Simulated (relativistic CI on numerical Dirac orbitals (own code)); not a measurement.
## Cm LIII: sensitivity of the levels to the model

Base calculation: Dirac-Coulomb-Breit CI, separate exchange-only KLI orbitals for each configuration, model QED (radiative potential, 1s self-energy scaled to tabulated hydrogen-like ionisation energies), unscaled Slater integrals.

Configuration list (outside the closed core [Ar] 3d10): 4s²4p⁶4d⁸, 4s²4p⁶4d⁷4f, 4s²4p⁵4d⁹, 4s²4p⁵4d⁸4f, 4s4p⁶4d⁹, 4s4p⁶4d⁸4f, 4s²4p⁶4d⁷5s, 4s²4p⁶4d⁶4f5s, 4s²4p⁶4d⁷5p, 4s²4p⁵4d⁸5s, 4s²4p⁶4d⁷5f, 4p⁶4d⁹4f, 4s²4p⁶4d⁶5s5p, 4s4p⁶4d⁷4f5s, 4s²4p⁵4d⁸5d, 4s²4p⁶4d⁷6p, 4s4p⁶4d⁸5p, 4s²4p⁵4d⁸5g, 4s²4p⁶4d⁷6f, 4p⁶4d⁹5p, 4s²4p⁵4d⁸6s, 4p⁶4d⁸4f5s, 4s²4p⁶4d⁷7p, 4p⁶4d¹⁰, 4p⁵4d¹⁰4f, 4p⁶4d⁹5s, 4p⁵4d¹⁰5s, 4p⁵4d⁹4f5s. Double excitations out of closed p, d and f shells are left out; levels of such configurations are missing from the list, as are those of other unlisted configurations, and high levels can miss mixing partners. These lack a partner that the ground configuration has and come out too high: 4s²4p⁵4d⁸5d, 4s²4p⁵4d⁸5g, 4s²4p⁵4d⁸6s.

The lowest level and the first level of each name with at least 55 % of one term (blank where a level has no safe partner in the second run):

```
           Level  Base (cm⁻¹)  Shift (cm⁻¹)
   4s²4p⁶4d⁸ ³F4            0             0
   4s²4p⁶4d⁸ ³F3       545319           +42
   4s²4p⁶4d⁸ ³P1       613048           +26
   4s²4p⁶4d⁸ ¹G4       614986           +27
   4s²4p⁶4d⁸ ³F2      1126604           +77
4s²4p⁶4d⁷4f ³D°1      2461097         -1776
4s²4p⁶4d⁷4f ³P°0      2515595         -1770
  4s²4p⁵4d⁹ ³F°4      2617942         -1333
4s²4p⁶4d⁷4f ⁵D°0      2970564         -1824
```

At this charge energies of transitions that change n are usually good to better than 1 %, and those within a shell (Δn = 0) to a few per cent.

One thing was changed in a second run, which moved the levels as shown. Which?
A. Breit term removed
B. configuration mixing switched off
C. one mean potential for all configurations
D. non-relativistic limit
E. QED terms removed

C. One mean potential for all configurations. One potential for all configurations removes the relaxation of the orbitals, which moves whole configurations and changes the integrals a little.

LS names give the leading component of a level, which can be under half, so a name can repeat, a term be missing and a line seem to break the LS rules.

Timing: of two timed runs behind this, the shorter took 8.2 s of wall time and the longer 9.3 s, on one thread of Arm Neoverse N1. The hosts were shared with other jobs, which can slow a run.
